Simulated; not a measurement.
Reactions of BClH2S, SMILES `SBCl`.

Program: an electronic-structure code. Geometries: PBE0-D4/def2-TZVP. ΔE: electronic, gas phase. CBS: MP2 limit from def2 TZ/QZ plus the TZ coupled-cluster correction, frozen cores. Small cases extrapolate CCSD(T) itself. DFT in def2-TZVPP. Open shells (•) are unrestricted, without spin–orbit coupling. Spin–orbit coupling would lower the free atoms: a little for Cl, F. For Se outer-core shells are correlated without core-valence functions, so the limit isn't a true one: a few kJ/mol of doubt a bond, and 10 to 20 or more in all where bonds break to atoms. Scalar relativity is left out up to krypton. One conformer a species, not always the lowest.

```json
{"reaction": "`SBCl` + NH₃ → `NBS` + HCl", "PBE0-D4 (kJ/mol)": "-29", "CCSD/CBS(def2) (kJ/mol)": "-30", "CCSD(T)/CBS(def2) (kJ/mol)": "-28"}
{"reaction": "`SBCl` + `O[SiH2][SiH3]` → `[SiH3][SiH2]OBCl` + H₂S", "PBE0-D4 (kJ/mol)": "-53", "CCSD/CBS(def2) (kJ/mol)": "-62", "CCSD(T)/CBS(def2) (kJ/mol)": "-60"}
{"reaction": "`SBCl` + F• → `S[B]Cl`• + H–F", "PBE0-D4 (kJ/mol)": "-134", "CCSD/CBS(def2) (kJ/mol)": "-132", "CCSD(T)/CBS(def2) (kJ/mol)": "-139"}
{"reaction": "`SBCl` → `[BH]S`• + Cl•", "PBE0-D4 (kJ/mol)": "510", "CCSD/CBS(def2) (kJ/mol)": "502", "CCSD(T)/CBS(def2) (kJ/mol)": "515"}
{"reaction": "`SBCl` + `OC(F)(F)F` → `FC(F)(F)OBCl` + H₂S", "PBE0-D4 (kJ/mol)": "-26", "CCSD/CBS(def2) (kJ/mol)": "-37", "CCSD(T)/CBS(def2) (kJ/mol)": "-34"}
{"reaction": "`SBCl` + `[SiH3][SeH]` → `[SiH3][Se]BCl` + H₂S", "PBE0-D4 (kJ/mol)": "11", "CCSD/CBS(def2) (kJ/mol)": "8", "CCSD(T)/CBS(def2) (kJ/mol)": "7"}
{"reaction": "`SBCl` + H₂ → `BS` + HCl", "PBE0-D4 (kJ/mol)": "64", "CCSD/CBS(def2) (kJ/mol)": "57", "CCSD(T)/CBS(def2) (kJ/mol)": "62"}
{"reaction": "`SBCl` + ethane → `CCBS` + HCl", "PBE0-D4 (kJ/mol)": "85", "CCSD/CBS(def2) (kJ/mol)": "84", "CCSD(T)/CBS(def2) (kJ/mol)": "84"}
{"reaction": "`SBCl` + PH₃ → `PBS` + HCl", "PBE0-D4 (kJ/mol)": "59", "CCSD/CBS(def2) (kJ/mol)": "62", "CCSD(T)/CBS(def2) (kJ/mol)": "61"}
{"reaction": "`SBCl` + `[CH3]`• → `S[B]Cl`• + CH₄", "PBE0-D4 (kJ/mol)": "-23", "CCSD/CBS(def2) (kJ/mol)": "-12", "CCSD(T)/CBS(def2) (kJ/mol)": "-15"}
```

Largest T1 diagnostic: 0.018, for `[BH]S`•.

Extrapolated directly: `SBCl` → `[BH]S`• + Cl•; `SBCl` + H₂ → `BS` + HCl; `SBCl` + ethane → `CCBS` + HCl.

Wall times of runs on species here (2 to 11 atoms): PBE0-D4/def2-TZVPP single point (22 runs), 0.05 to 4.6 s each on 2 to 4 threads; CCSD(T)/def2-TZVPP single point (22 runs), 0.1 to 84 s each on 2 to 4 threads, plus one NVIDIA H100 GPU for 3 of the runs; PBE0-D4/def2-TZVP relaxation (22 runs), 0.15 to 50 s each on 2 to 4 threads, plus one NVIDIA H100 GPU for one of the runs; PBE0-D4/def2-TZVP vibrational analysis (19 runs), 0.15 s to 4.3 min each on 2 threads. They ran on various AMD EPYC, Arm Neoverse and Intel Xeon processors (where recorded). Some hosts and some GPUs were shared, so the times are rough. The program was a development build.
